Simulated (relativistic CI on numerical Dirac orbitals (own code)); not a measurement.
Method of calculation: Dirac-Coulomb-Breit CI, separate exchange-only KLI orbitals for each configuration, a model potential for QED, unscaled Slater integrals (own radial code, finite nucleus).

Configuration list (outside the closed core [Ar]): 3d¹⁰4s², 3d¹⁰4s4p, 3d¹⁰4p², 3d¹⁰4s4d, 3d¹⁰4s4f, 3d¹⁰4d², 3d¹⁰4p4d, 3d¹⁰4f², 3d¹⁰4p4f, 3d¹⁰4d4f, 3d¹⁰4s5s, 3d¹⁰4s5p, 3d¹⁰4s5d, 3d¹⁰4s5f, 3d¹⁰4s5g, 3d¹⁰4s6s, 3d¹⁰4s6p, 3d¹⁰4s6d, 3d¹⁰4s6f, 3d⁹4s²4p, 3d¹⁰4s7s, 3d⁹4s²4d, 3d⁹4s²4f, 3d⁹4s²5s, 3d⁹4s²5p, 3d⁹4s²5d. Double excitations out of closed p, d and f shells are left out; levels of such configurations are missing from the list, as are those of other unlisted configurations, and high levels can miss mixing partners. These lack a partner that the ground configuration has and come out too high: 3d⁹4s²4p, 3d⁹4s²4d, 3d⁹4s²4f, 3d⁹4s²5s, 3d⁹4s²5p.

At this charge energies of transitions that change n are usually good to better than 1 %, and those within a shell (Δn = 0) to a few per cent.

Outline of the computed level scheme of Th LXI. Lowest level of each configuration: 3d¹⁰4s² ¹S0 at 0.00 eV; 3d¹⁰4s4p ³P°0 at 125.08 eV; 3d¹⁰4p² ³P0 at 285.21 eV; 3d¹⁰4s4d ³D1 at 625.95 eV; 3d¹⁰4p4d ³F°2 at 757.47 eV; 3d¹⁰4s4f ³F°2 at 908.43 eV; 3d¹⁰4p4f ³G3 at 1046.54 eV; 3d¹⁰4d² ³F2 at 1261.47 eV.

Some strong electric-dipole decays among the lowest 45 levels: 3d¹⁰4d² ³P0 → 3d¹⁰4p4d ³D°1 (7.1e+12 s⁻¹); 3d¹⁰4p² ¹S0 → 3d¹⁰4s4p ¹P°1 (4.9e+12 s⁻¹); 3d¹⁰4p4d ³D°1 → 3d¹⁰4p² ³P0 (4.9e+12 s⁻¹); 3d¹⁰4s4d ³D2 → 3d¹⁰4s4p ³P°1 (4.6e+12 s⁻¹); 3d¹⁰4d² ³P1 → 3d¹⁰4p4d ³P°2 (3.6e+12 s⁻¹); 3d¹⁰4d² ³F2 → 3d¹⁰4p4d ³D°1 (3.6e+12 s⁻¹); 3d¹⁰4d² ³F2 → 3d¹⁰4p4d ³F°2 (3.6e+12 s⁻¹); 3d¹⁰4p4d ³F°3 → 3d¹⁰4s4d ³D2 (3.5e+12 s⁻¹).

LS names give the leading component of a level, which can be under half, so a name can repeat, a term be missing and a line seem to break the LS rules.

The run behind this needed 1.5 s on one thread of Intel Xeon 6975P-C (Granite Rapids). The host was shared with other jobs, which can slow a run.
